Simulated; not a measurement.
A set of 12 reactions (ligand exchange), with CCSD(T)/CBS values in kJ/mol:

| reaction | ΔE |
| --- | --- |
| `O[Si](F)(Cl)[TeH]` + HCl → `O[Si](F)(Cl)Cl` + H₂Te | -41.9 |
| `F[SiH2]P` + `C1N[SiH2]1` → `PN1C[SiH2]1` + `F[SiH3]` | 24.2 |
| `N=[C](S)[GeH3]` + `NC(=O)S` → `O=C(S)[NH][GeH3]` + `N=CS` | -41.8 |
| `FBB[SiH3]` + `N[SiH3]` → `[SiH3]BN[SiH3]` + `BF` | -152.9 |
| `N#C[SiH2][GaH2]` + `[CH3][AlH][OH]` → `[CH3][AlH][O][SiH2][GaH2]` + `C#N` | -55.5 |
| `C=C[Si@@H](O)O[Si@@H](C)O` + H₂S → `C[SiH](O)S` + `C=C[SiH](O)O` | 62.4 |
| `OC1(F)NB1[SiH3]` + `OC(O)=S` → `OC(=S)O[SiH3]` + `OC1(F)BN1` | -96.2 |
| `O[SiH2]O[SiH2]S` + `N[SiH](O)Cl` → `O[SiH2]N[SiH](O)Cl` + `O[SiH2]S` | 58.8 |
| `[OH][GeH]([SiH3])[SiH3]` + H₂S → `[OH][GeH]([SiH3])[SH]` + SiH₄ | -46.2 |
| `[CH3][GeH]([SiH3])[PH2]` + H–F → `[CH3][GeH]([F])[SiH3]` + PH₃ | -25.5 |
| `BSC(O)OC` + `N=C(N)F` → `BNC(=N)F` + `COC(O)S` | -14.4 |
| `[GeH3][GeH3]` + `C=CN[SiH2]Cl` → `C=C[N]([GeH3])[SiH2]Cl` + GeH₄ | 19.0 |

Computed with an electronic-structure code on PBE0-D4/def2-TZVP structures; ΔE is electronic, products minus reactants. CBS: MP2 limit from def2 TZ/QZ plus the TZ coupled-cluster correction, frozen cores. This one scheme is used for every species. DFT in def2-TZVPP. B3LYP here is the variant with VWN-RPA as its local correlation; programs differ in this. Elements past krypton have def2 core potentials. For Ga, Ge, Te outer-core shells are correlated without core-valence functions, which leaves a few kJ/mol of doubt a bond. Scalar relativity is left out up to krypton. One conformer a species, not always the lowest.

Q: Give the mean, mean absolute and largest difference (level minus CCSD(T)/CBS, kJ/mol) for: r2SCAN-D4, PBE0-D4, ωB97X-V, PBE, PBE0, B3LYP, HF/def2-TZVPP, MP2/def2-TZVPP, SCS-MP2/def2-TZVPP, CCSD/def2-TZVPP, SCS-MP2/def2-QZVPP, HF/CBS(def2), MP2/CBS(def2), CCSD/CBS(def2). (Best estimate.)

A: the program gave:
| level | mean | mean absolute | largest |
| --- | --- | --- | --- |
| r2SCAN-D4 | 2.6 | 5.8 | 12.1 |
| PBE0-D4 | 4.8 | 6.9 | 14.2 |
| ωB97X-V | -1.5 | 3.8 | -16.5 |
| PBE | 7.2 | 12.3 | 22.8 |
| PBE0 | 5.0 | 8.7 | 20.3 |
| B3LYP | 0.3 | 6.4 | -23.1 |
| HF/def2-TZVPP | -8.5 | 15.1 | -37.6 |
| MP2/def2-TZVPP | -3.1 | 4.5 | -9.5 |
| SCS-MP2/def2-TZVPP | -5.1 | 5.8 | -11.9 |
| CCSD/def2-TZVPP | -2.0 | 3.5 | -8.5 |
| SCS-MP2/def2-QZVPP | -4.6 | 5.2 | -11.3 |
| HF/CBS(def2) | -8.9 | 16.1 | -40.5 |
| MP2/CBS(def2) | -1.7 | 4.5 | -7.9 |
| CCSD/CBS(def2) | -0.6 | 2.5 | -4.5 |

The largest T1 diagnostic in the set is 0.016, for `OC(O)=S` (customary mark 0.02).

CCSD(T)/CBS is a level of theory with its own doubt, and the functionals carry their triple-zeta basis error, so these figures describe this set and don't rank the functionals.

Wall times of runs on species here (2 to 18 atoms): PBE0-D4/def2-TZVPP single point (47 runs), 0.15 to 9 s each on 2 to 4 threads, plus one NVIDIA H100 GPU for 5 of the runs; wB97X-V/def2-TZVPP single point (47 runs), 0.4 to 13 s each on 2 to 4 threads, plus one NVIDIA H100 GPU for 5 of the runs; PBE0-D4/def2-TZVP relaxation (47 runs), 0.6 s to 2.6 min each on 2 to 4 threads, plus one NVIDIA H100 GPU for 5 of the runs; PBE0-D4/def2-TZVP vibrational analysis (36 runs), 1.2 s to 5.7 min each on 2 to 4 threads, plus one NVIDIA H100 GPU for one of the runs. They ran on various AMD EPYC, Arm Neoverse and Intel Xeon processors (where recorded). Some hosts and some GPUs were shared, and the program was a development build.
